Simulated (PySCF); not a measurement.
Cost against size for one kind of job: PySCF, GIAO PBE0/pcSseg-1 NMR shielding, non-relativistic, gas phase; work: shieldings, charges and field gradients. Hardware: Arm Neoverse N1, one thread, on a shared host. Other jobs ran on the host; a repeat could differ by tens of per cent or more. Peak memory is the resident size of the whole Python process, interpreter and libraries included.

```csv
species (SMILES),atoms,electrons,basis functions,SCF cycles,wall time,peak memory
F[Si]([SiH3])([SiH3])[GeH3],14,92,175,11,46 s,0.76 GiB
[F][GeH2][SiH2][SiH2][SiH3],14,92,175,11,46 s,0.76 GiB
BCC(C)(C)CC#C,21,60,201,14,68 s,0.90 GiB
C=CN([SiH2][SiH3])C(C)C,23,80,225,14,83 s,1.1 GiB
C[CH2][Ge@H]([NH][GeH3])[O]C,20,110,232,12,?,?
```

**Question.** Estimate the withheld figures.

**Answer.** `C[CH2][Ge@H]([NH][GeH3])[O]C`: 1.8 min, 1.0 GiB.

**Question.** Which species took longest, and how many times the shortest run?

**Answer.** `C[CH2][Ge@H]([NH][GeH3])[O]C`, at 1.8 min: about 2.3 times the shortest (46 s).
